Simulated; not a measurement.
Reactions of ClFH$_{6}$Si$_{3}$, SMILES `F[SiH](Cl)[SiH2][SiH3]`.

Computed with an electronic-structure code on PBE0-D4/def2-TZVP structures; ΔE is electronic, products minus reactants. CCSD(T)/CBS adds triple-zeta CCSD(T) − MP2 to the extrapolated MP2 energy (def2 sets, frozen cores). This one scheme is used for every species. Functionals use def2-TZVPP. For As, Ge, Mg, Se outer-core shells are correlated without core-valence functions, which leaves a few kJ/mol of doubt a bond. Scalar relativity is left out up to krypton. One conformer a species, not always the lowest.

| reaction | MP2/CBS(def2) (kJ/mol) | CCSD/CBS(def2) (kJ/mol) | B2PLYP (kJ/mol) | HF/CBS(def2) (kJ/mol) | CCSD(T)/CBS(def2) (kJ/mol) |
| --- | --- | --- | --- | --- | --- |
| `F[SiH](Cl)[SiH2][SiH3]` + `[SiH3][SiH2][SiH2][SiH2][GeH3]` → `[SiH3][SiH2][SiH2][SiH2][SiH2][SiH3]` + `F[SiH](Cl)[GeH3]` | -1 | 0 | 2 | 7 | -1 |
| `F[SiH](Cl)[SiH2][SiH3]` + `NCF` → `FCN[SiH2][SiH3]` + `F[SiH2]Cl` | -41 | -37 | -38 | -51 | -35 |
| `F[SiH](Cl)[SiH2][SiH3]` + `O[AsH2]` → `[SiH3]O[AsH2]` + `F[SiH]([SiH3])Cl` | -91 | -87 | -90 | -114 | -84 |
| `F[SiH](Cl)[SiH2][SiH3]` + `OB(S)Cl` → `OB(S)[SiH2][SiH3]` + `F[SiH](Cl)Cl` | -8 | -6 | -4 | -4 | -6 |
| `F[SiH](Cl)[SiH2][SiH3]` + `[OH][Mg][O][SiH3]` → `[SiH3][O][Mg][O][SiH3]` + `F[SiH]([SiH3])Cl` | -121 | -120 | -118 | -146 | -116 |
| `F[SiH](Cl)[SiH2][SiH3]` + `O[SiH2]S` → `[SiH3][SiH2]O[SiH2]S` + `F[SiH2]Cl` | -102 | -99 | -98 | -123 | -96 |
| `F[SiH](Cl)[SiH2][SiH3]` + `OC[SeH]` → `O[SiH2][SiH](F)Cl` + `[SiH3]C[SeH]` | -171 | -159 | -154 | -167 | -156 |
| `F[SiH](Cl)[SiH2][SiH3]` + `N[CH2][GeH3]` → `N[CH2][GeH2][SiH3]` + `F[SiH]([SiH3])Cl` | -14 | -12 | -12 | -11 | -11 |
| `F[SiH](Cl)[SiH2][SiH3]` + `CB(N)C[SiH3]` → `CB(N)[SiH2][SiH3]` + `F[SiH](Cl)C[SiH3]` | 1 | 3 | 3 | 4 | 2 |
| `F[SiH](Cl)[SiH2][SiH3]` + `NB[SeH]` → `[SiH3]NB[SeH]` + `F[SiH]([SiH3])Cl` | -41 | -37 | -38 | -53 | -35 |

Largest T1 diagnostic: 0.014, for `OB(S)[SiH2][SiH3]`.

Wall times of runs on species here (5 to 20 atoms): PBE0-D4/def2-TZVPP single point (27 runs), 1.1 to 6 s each on 2 to 4 threads, plus one NVIDIA H100 GPU for 2 of the runs; CCSD(T)/def2-TZVPP single point (27 runs), 6.5 s to 16 min each on 2 to 4 threads, plus one NVIDIA H100 GPU for 2 of the runs. They ran on various AMD EPYC, Arm Neoverse and Intel Xeon processors (where recorded). Some hosts and some GPUs were shared, and the program was a development build.
